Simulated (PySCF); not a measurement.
Vibration and rotation of AtS⁺

UHF-CCSD(T) constants of AtS⁺, ³Σ⁻ (triplet), unpaired electrons π ↑↑ (basis At cc-pVDZ-PP with ECP60, S cc-pV(D+d)Z; scalar-relativistic core potentials; PySCF 2.14; masses 209.9871 and 31.9721 u):

| Item | Value |
| --- | --- |
| ωe | 391.3 cm⁻¹ |
| ωexe | 1.35 cm⁻¹ |
| Be | 0.10755 cm⁻¹ |
| αe | 0.000478 cm⁻¹ |
| D (centrifugal) | 3.25e-08 cm⁻¹ |

Question: Give the vibrational terms G(v) and spacings up to v = 6.

Answer: G(v) = ωe(v+½) − ωexe(v+½)².

```
v  G(v) (cm⁻¹)  G(v) − G(v−1)  Bv (cm⁻¹)
0        195.3                    0.1073
1        583.9          388.6     0.1068
2        969.8          385.9     0.1064
3       1353.0          383.2     0.1059
4       1733.5          380.5     0.1054
5       2111.3          377.8     0.1049
6       2486.4          375.1     0.1044
```

Correlated steps freeze 9 core orbitals. These are scalar-relativistic numbers at best; spin–orbit coupling would shift them, the dissociation energy most. The CCSD T1 diagnostic is raised, a sign that a single reference may not be enough here. The state was picked by a PBE0 search and need not be the measured ground state.
